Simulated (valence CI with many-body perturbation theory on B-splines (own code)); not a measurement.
# Forbidden lines of Es49+

Calculated by valence CI with perturbative core correlation (CI+MBPT): four valence electrons over a frozen Dirac-Fock core [Kr] 4d10, radial functions for each j: 8 s, 8 p, 9 d, 9 f, 6 g, 3 h, 2 i, with the one-electron correlation potential Σ1 (screened to all orders), the two-electron term Σ2, the three-electron term Σ3, Breit, model QED; selected single and double excitations, second order for the rest (own B-spline code, finite nucleus).

The last digits are not significant, and no measured levels were compared; by estimate large intervals hold to a few tenths of a per cent, small ones and those within an open d or f shell to about a per cent. Core correlation moves these levels by up to 12000 cm⁻¹, and in measured spectra 5 to 20 % of such shifts remained as error; rates that hang on mixing are uncertain with them. Only levels of the ground parity were solved; by the run's estimate the other parity begins above the list, which can be wrong where configurations are misplaced.

Lines 1 to 50 of 120 in falling wavelength, among levels below 68.022 eV, chosen from the decays that carry over 1 % of a level's rate. Wavelengths and rates use the calculated energies. Electric multipoles are in the length gauge, E1 and E2 with the static RPA response of the core. Weak lines are less certain than strong ones. Lines between different terms over intervals too small for the method are left out, as are lines whose strength nearly cancels. Where a level lies close to another of its J and parity, the split of strength between their lines is uncertain.

Levels are named by their leading jj configuration (3d3/2^4 stands for four electrons in 3d with j = 3/2), which in mixed levels can hold well under half, so a name can repeat and another be missing. Letters in brackets count levels of one name in rising energy.

```csv
λ vac (nm),Upper,Lower,Type,A (s⁻¹),Branch %
1741,(4f5/2^3 4f7/2) J=8,(4f5/2^3 4f7/2) J=7,M1,1.59e+00,100.0
1131,(4f5/2^3 4f7/2) J=7,(4f5/2^3 4f7/2) J=6 [a],M1,1.06e+01,100.0
345.9,(4f5/2^3 4f7/2) J=3 [c],(4f5/2^3 4f7/2) J=4 [c],M1,3.30e+02,2.7
246.2,(4f5/2^2 4f7/2^2) J=5 [b],(4f5/2^2 4f7/2^2) J=4 [a],M1,1.08e+03,1.4
230.7,(4f5/2^3 4f7/2) J=6 [a],(4f5/2^3 4f7/2) J=5 [a],M1,1.82e+03,99.8
220.2,(4f5/2^3 4f7/2) J=2 [c],(4f5/2^3 4f7/2) J=1 [b],M1,1.61e+03,7.5
207.6,(4f5/2^2 4f7/2^2) J=8 [b],(4f5/2^2 4f7/2^2) J=7 [a],M1,9.29e+02,2.4
200.9,(4f5/2^4) J=2,(4f5/2^4) J=4,E2,3.64e-02,100.0
196.2,(4f5/2^3 4f7/2) J=5 [b],(4f5/2^3 4f7/2) J=6 [a],M1,3.32e+02,2.7
168.4,(4f5/2^3 4f7/2) J=4 [b],(4f5/2^3 4f7/2) J=3 [b],M1,2.09e+03,23.6
155.2,(4f5/2^3 4f7/2) J=5 [c],(4f5/2^3 4f7/2) J=4 [b],M1,2.18e+03,14.4
154.9,(4f5/2^3 4f7/2) J=5 [b],(4f5/2^3 4f7/2) J=4 [a],M1,1.78e+03,14.5
146.0,(4f5/2^3 4f7/2) J=3 [c],(4f5/2^3 4f7/2) J=4 [b],M1,1.97e+02,1.6
145.3,(4f5/2^3 4f7/2) J=4 [c],(4f5/2^3 4f7/2) J=5 [b],M1,1.12e+03,5.3
144.8,(4f5/2^3 4f7/2) J=4 [b],(4f5/2^3 4f7/2) J=3 [a],M1,4.02e+02,4.5
130.6,(4f5/2^2 4f7/2^2) J=3 [b],(4f5/2^3 4f7/2) J=3 [c],M1,8.69e+02,1.2
124.9,(4f5/2^2 4f7/2^2) J=5 [b],(4f5/2^2 4f7/2^2) J=6 [a],M1,8.62e+02,1.1
121.1,(4f5/2^2 4f7/2^2) J=6 [b],(4f5/2^2 4f7/2^2) J=6 [a],M1,1.08e+03,1.7
112.5,(4f5/2^2 4f7/2^2) J=6 [b],(4f5/2^3 4f7/2) J=6 [b],M1,7.55e+02,1.2
107.1,(4f5/2^2 4f7/2^2) J=2 [b],(4f5/2^3 4f7/2) J=1 [b],M1,1.48e+03,1.1
106.7,(4f5/2^3 4f7/2) J=5 [c],(4f5/2^3 4f7/2) J=5 [b],M1,7.54e+02,5.0
106.6,(4f5/2^3 4f7/2) J=4 [b],(4f5/2^3 4f7/2) J=4 [a],M1,4.65e+02,5.2
106.1,(4f5/2^3 4f7/2) J=5 [b],(4f5/2^3 4f7/2) J=5 [a],M1,1.39e+03,11.3
101.0,(4f5/2^3 4f7/2) J=4 [c],(4f5/2^3 4f7/2) J=3 [b],M1,1.21e+04,57.6
95.07,(4f5/2^4) J=0,(4f5/2^4) J=2,E2,6.98e+00,100.0
94.80,(4f5/2^2 4f7/2^2) J=3 [b],(4f5/2^3 4f7/2) J=4 [c],M1,1.44e+03,2.1
92.94,(4f5/2^2 4f7/2^2) J=0 [a],(4f5/2^3 4f7/2) J=1 [b],M1,4.56e+03,11.0
86.13,(4f5/2^3 4f7/2) J=2 [c],(4f5/2^3 4f7/2) J=2 [b],M1,5.50e+03,25.7
85.79,(4f5/2^3 4f7/2) J=6 [b],(4f5/2^3 4f7/2) J=7,M1,1.26e+03,2.1
85.44,(4f5/2^3 4f7/2) J=3 [c],(4f5/2^3 4f7/2) J=2 [b],M1,1.22e+03,10.2
80.94,(4f5/2^3 4f7/2) J=4 [b],(4f5/2^3 4f7/2) J=5 [a],M1,5.44e+02,6.1
80.37,(4f5/2^2 4f7/2^2) J=4 [b],(4f5/2^3 4f7/2) J=4 [b],M1,6.64e+03,6.6
80.23,(4f5/2^2 4f7/2^2) J=5 [a],(4f5/2^3 4f7/2) J=5 [b],M1,1.98e+04,12.3
79.74,(4f5/2^3 4f7/2) J=6 [b],(4f5/2^3 4f7/2) J=6 [a],M1,2.33e+03,3.8
78.77,(4f5/2^3 4f7/2) J=2 [c],(4f5/2^3 4f7/2) J=3 [b],M1,5.72e+02,2.7
78.19,(4f5/2^3 4f7/2) J=3 [c],(4f5/2^3 4f7/2) J=3 [b],M1,3.65e+03,30.4
75.93,(4f5/2^2 4f7/2^2) J=6 [a],(4f5/2^3 4f7/2) J=6 [a],M1,1.67e+04,10.8
75.04,(4f5/2^3 4f7/2) J=2 [c],(4f5/2^3 4f7/2) J=2 [a],M1,2.69e+03,12.5
74.95,(4f5/2^3 4f7/2) J=4 [c],(4f5/2^3 4f7/2) J=4 [a],M1,3.92e+03,18.6
74.52,(4f5/2^3 4f7/2) J=3 [c],(4f5/2^3 4f7/2) J=2 [a],M1,5.29e+03,44.1
74.05,(4f5/2^3 4f7/2) J=1 [b],(4f5/2^4) J=0,M1,6.48e+04,90.2
73.96,(4f5/2^3 4f7/2) J=1 [a],(4f5/2^4) J=2,M1,5.02e+04,100.0
73.19,(4f5/2^3 4f7/2) J=2 [c],(4f5/2^3 4f7/2) J=3 [a],M1,1.95e+03,9.1
72.69,(4f5/2^3 4f7/2) J=3 [c],(4f5/2^3 4f7/2) J=3 [a],M1,1.70e+02,1.4
69.35,(4f5/2^2 4f7/2^2) J=7 [a],(4f5/2^3 4f7/2) J=7,M1,4.16e+04,37.3
69.29,(4f5/2^3 4f7/2) J=5 [a],(4f5/2^4) J=4,M1,1.11e+05,100.0
69.13,(4f5/2^3 4f7/2) J=5 [c],(4f5/2^3 4f7/2) J=6 [a],M1,1.01e+03,6.7
68.93,(4f5/2^2 4f7/2^2) J=3 [b],(4f5/2^3 4f7/2) J=4 [b],M1,2.01e+04,28.7
67.11,(4f5/2^3 4f7/2) J=3 [a],(4f5/2^4) J=2,M1,5.44e+03,14.4
66.65,(4f5/2^2 4f7/2^2) J=8 [a],(4f5/2^3 4f7/2) J=8,M1,6.67e+04,68.2
```

Timing: the calculation behind this needed 8.4 min on one thread of Arm Neoverse N1. The host was shared, so the time is rough.
